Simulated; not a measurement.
Reaction (redistribution): `C[CH2][Al]([OH])[OH]` + `[SiH3][O][Sn][Cl]` → `C[CH2][Al]([OH])[Cl]` + `[OH][Sn][O][SiH3]`

Calculated with an electronic-structure code (gas phase, PBE0-D4/def2-TZVP geometries, no zero-point term in ΔE). CCSD(T)/CBS adds triple-zeta CCSD(T) − MP2 to the extrapolated MP2 energy (def2 sets, frozen cores). def2 core potentials past Kr. For Sn outer-core shells are correlated without core-valence functions, which leaves a few kJ/mol of doubt a bond. One conformer a species, not always the lowest.

`C[CH2][Al]([OH])[OH]`:

Cartesian coordinates in Å:
```
C 1.282 -1.031 -0.710
C 0.535 -0.544 0.533
Al -0.885 0.750 0.205
O -1.851 1.440 1.421
O -1.199 1.238 -1.388
H 1.758 -0.204 -1.243
H 2.063 -1.754 -0.459
H 0.607 -1.511 -1.423
H 0.098 -1.395 1.070
H 1.239 -0.100 1.248
H -1.765 1.242 2.351
H -1.883 1.869 -1.604
```

`[SiH3][O][Sn][Cl]`:

Cartesian coordinates in Å:
```
Si -0.076 0.897 0.356
O 0.067 -0.643 0.908
Sn 0.221 -2.477 0.225
Cl 0.149 -1.927 -2.089
H -1.308 1.061 -0.461
H -0.155 1.808 1.529
H 1.101 1.280 -0.469
```

`C[CH2][Al]([OH])[Cl]`:

Cartesian coordinates in Å:
```
C -0.274 1.462 0.798
C -0.135 0.625 -0.472
Al 0.245 -1.261 -0.216
O 0.429 -2.282 -1.550
Cl 0.441 -2.092 1.709
H 0.637 1.439 1.400
H -1.082 1.096 1.437
H -0.488 2.510 0.568
H 0.657 1.029 -1.116
H -1.045 0.690 -1.081
H 0.616 -3.216 -1.477
```

`[OH][Sn][O][SiH3]`:

```xyz
8

O     1.661    1.668    0.700
Sn    2.273   -0.206    0.698
O     0.577   -1.037    0.074
Si   -0.944   -0.659   -0.368
H     0.750    1.821    0.431
H    -1.930   -1.355    0.501
H    -1.195    0.812   -0.251
H    -1.191   -1.045   -1.784
```

```
               species  CCSD(T)/CBS(def2) energy (Eh)
`C[CH2][Al]([OH])[OH]`                     -472.81404
   `[SiH3][O][Sn][Cl]`                    -1039.98803
`C[CH2][Al]([OH])[Cl]`                     -856.82954
   `[OH][Sn][O][SiH3]`                     -655.96073
```

Task: Work out ΔE.

Result: ΔE = (-856.82954) + (-655.96073) − (-472.81404) − (-1039.98803) = 0.01180 Eh = +31.0 kJ/mol.

Largest T1 diagnostic among the species: 0.016.

Leaving LDA and LC-ωPBE aside and taking each functional with its dispersion term where it has one, the values, not all of them listed here, spread over 10.3 kJ/mol, from revPBE-D4 to BHLYP-D4. From BLYP to BHLYP (50 % exact exchange), in def2-TZVPP and without D4, ΔE moves by +3.9 kJ/mol.

Wall-clock times of runs on species here (7 to 12 atoms): revPBE-D4/def2-TZVPP single point (4 runs), 1.3 to 3.1 s each on 2 to 4 threads; LC-wPBE/def2-TZVPP single point (2 runs), 1.6 to 2.8 s each on 4 threads; PBE0-D4/def2-TZVPP single point (4 runs), 1.8 to 5 s each on 2 to 4 threads; BHLYP-D4/def2-TZVPP single point (4 runs), 1.9 to 5.5 s each on 2 to 4 threads; PBE0-D4/def2-TZVP vibrational analysis (4 runs), 72 s to 2.8 min each on 2 to 4 threads; CCSD(T)/def2-TZVPP single point (4 runs), 70 s to 2.9 min each on 2 to 4 threads. They ran on Arm Neoverse V1 or Arm Neoverse V2 (where recorded). Some hosts were shared with other jobs. The program was a development build.
